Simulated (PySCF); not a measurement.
Ionisation energy of Ac⁷¹⁺ by level of theory

Ac⁷¹⁺ [Ar] → Ac⁷²⁺ [Ne] 3s2 3p5 [3p1/2^2 3p3/2^3, M_J = 3/2], as a difference of total energies. Computed with PySCF 2.14 in an even-tempered Gaussian basis (17 s from 26 bohr⁻², ratio 2.4; 15 p from 34 bohr⁻², ratio 2.4; 4 d from 120 bohr⁻², ratio 2.6; 4 f from 180 bohr⁻², ratio 2.6), with the two-component X2C-1e Hamiltonian. Correlated levels: 1s2 frozen; the 50 highest virtual spinors dropped. "Screened" scales the spin-orbit matrix elements by Boettger's factors to mimic the two-electron term; Breit and QED terms are absent.

```tsv
method	ionisation energy (eV)
GHF (spin-free)	9217.1
GMP2 (spin-free)	9218.3
GHF (screened spin-orbit)	8979.7
GMP2 (screened spin-orbit)	8980.9
```

Breit and QED terms and the two-electron picture change are absent.

The spin-free rows lack the spin-orbit shift.

For comparison: 8970 ± 60 eV (theoretical estimate listed by NIST; NIST Atomic Spectra Database, ionization energies).
